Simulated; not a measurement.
Two structures of C₂H₁₁AlOSi, closed shell, reached by relaxing down either side of one saddle point (PBE0-D4/def2-TZVP). Energies are electronic, without zero-point energy. Program: an electronic-structure code. Basis: def2-TZVPP and def2-QZVPP. Cores are frozen in the correlated methods. Extrapolation: Hartree–Fock as exp(−7.88 √X), correlation as X^−2.97. First:

Al1  (0.114, 0.718, -0.417)
C2  (1.869, 1.044, 0.363)
C3  (-0.187, 0.110, -2.251)
O4  (-1.216, 1.281, 0.517)
H5  (-0.055, -1.286, 0.409)
Si6  (-0.911, -1.539, 1.619)
H7  (1.815, 1.137, 1.451)
H8  (2.298, 1.977, -0.019)
H9  (2.580, 0.248, 0.124)
H10  (-0.137, 0.951, -2.952)
H11  (-1.165, -0.359, -2.384)
H12  (0.574, -0.610, -2.569)
H13  (-2.105, 1.303, 0.167)
H14  (-0.521, -0.620, 2.707)
H15  (-2.333, -1.410, 1.233)
H16  (-0.621, -2.945, 2.003)
(Å)

Second:

Al1  (-0.905, 0.248, -0.331)
C2  (2.063, 0.708, 0.460)
C3  (-0.264, -0.157, -2.121)
O4  (-1.329, 1.869, -0.015)
H5  (1.562, -0.230, 0.716)
Si6  (-1.350, -1.439, 1.405)
H7  (2.780, 0.933, 1.249)
H8  (1.351, 1.534, 0.392)
H9  (2.580, 0.593, -0.491)
H10  (0.189, 0.721, -2.589)
H11  (-1.093, -0.477, -2.762)
H12  (0.471, -0.967, -2.122)
H13  (-1.704, 2.151, 0.818)
H14  (-1.568, -0.832, 2.751)
H15  (-2.564, -2.251, 1.096)
H16  (-0.218, -2.404, 1.544)
(Å)

Which bonds change from the first to the second?

C₂H₇AlO ([CH3][Al]([CH3])[OH]) + SiH₄ → CH₇AlOSi ([CH3][Al]([OH])[SiH3]) + CH₄; bonds formed: Al1–Si6, C2–H5; bonds broken: Al1–C2, H5–Si6.

Give the saddle point's structure and its height above each. (An estimate is asked for; the value comes from the calculation.)

By the calculation: 1.798 eV above the first and 1.838 eV above the second (CCSD(T) at an estimated basis limit (MP2 extrapolated from triple and quadruple zeta, plus CCSD(T) − MP2 in triple zeta)).
```xyz
16
angstrom
Al -0.2458 0.5921 -0.2873
C 1.6969 0.7692 0.4734
C -0.2874 -0.1896 -2.0667
O -1.0792 1.9736 0.2660
H 0.6097 -0.1926 0.9190
Si -0.7798 -1.4091 1.3775
H 1.9984 0.8368 1.5197
H 1.7222 1.8034 0.0949
H 2.4146 0.1641 -0.0806
H 0.1219 0.5082 -2.8044
H -1.3065 -0.4340 -2.3786
H 0.3028 -1.1085 -2.1131
H -2.0202 2.1035 0.1721
H -0.6586 -1.2655 2.8557
H -2.2419 -1.4050 1.0598
H -0.2469 -2.7463 0.9927
```

The T1 diagnostic stays at or below 0.012.

Labels in which every atom is bracketed show which atoms are joined, not bond orders.

For scale, one of the runs: CCSD(T)/def2-TZVPP, 331 basis functions, launched by `dft run in.yaml --threads 8 --pin off --events-out ev --progress --plain --max-ram 19148MiB`. Time: 3.7 min of wall clock on 8 CPU threads of an Arm Neoverse V2; the host was shared. Peak host memory: 14 GiB.
